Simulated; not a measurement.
`[NH2][W]([NH2])(=[O])=[S]` + `CO[SiH](F)[SeH]` → `C[O][W]([NH2])(=[O])=[S]` + `N[SiH](F)[SeH]`  (redistribution)

Program: an electronic-structure code. Geometries: PBE0-D4/def2-TZVP. ΔE: electronic, gas phase. CCSD(T)/CBS is the MP2 limit (def2-TZVPP, def2-QZVPP) plus CCSD(T) − MP2 in def2-TZVPP, frozen cores. Elements past krypton have def2 core potentials. For Se, W outer-core shells are correlated without core-valence functions, which leaves a few kJ/mol of doubt a bond. Scalar relativity is left out up to krypton. One conformer a species, not always the lowest.

```tsv
species	CCSD(T)/CBS(def2) energy (Eh)
`[NH2][W]([NH2])(=[O])=[S]`	-651.88184
`CO[SiH](F)[SeH]`	-2905.94213
`C[O][W]([NH2])(=[O])=[S]`	-711.00548
`N[SiH](F)[SeH]`	-2846.81643
```

Problem. Work out ΔE.

Solution. ΔE = (-711.00548) + (-2846.81643) − (-651.88184) − (-2905.94213) = 0.00206 Eh = +1.3 kcal/mol.

Problem. What do rigid-rotor, harmonic-oscillator terms from PBE0-D4/def2-TZVP frequencies (298.15 K, 1 bar) make of the CCSD(T)/CBS value? (An estimate is asked.)

Solution. The program gave: ΔZPE = 0.0 kcal/mol, ΔH = +1.4 kcal/mol, ΔS = 5 J/(mol·K), ΔG = +1.0 kcal/mol. Modes under 50 cm⁻¹ make the entropy rough.

Largest T1 diagnostic among the species: 0.022, so the coupled-cluster value is less sure than usual.

From BLYP to BHLYP (50 % exact exchange), in def2-TZVPP and without D4, ΔE moves by +1.1 kcal/mol. Leaving LDA and LC-ωPBE aside and taking each functional with its dispersion term where it has one, the values, not all of them listed here, spread over 1.2 kcal/mol, from B97M-V to BHLYP-D4.

Wall times of runs on species here (8 to 11 atoms): LC-wPBE/def2-TZVPP single point (4 runs), 2 to 3.3 s each on 2 to 4 threads, plus one NVIDIA H100 GPU for one of the runs; CCSD(T)/def2-TZVPP single point (4 runs), 12 s to 5.1 min each on 2 to 4 threads, plus one NVIDIA H100 GPU for one of the runs. They ran on various AMD EPYC, Arm Neoverse and Intel Xeon processors (where recorded). Some hosts and some GPUs were shared, so the times are rough. The program was a development build.
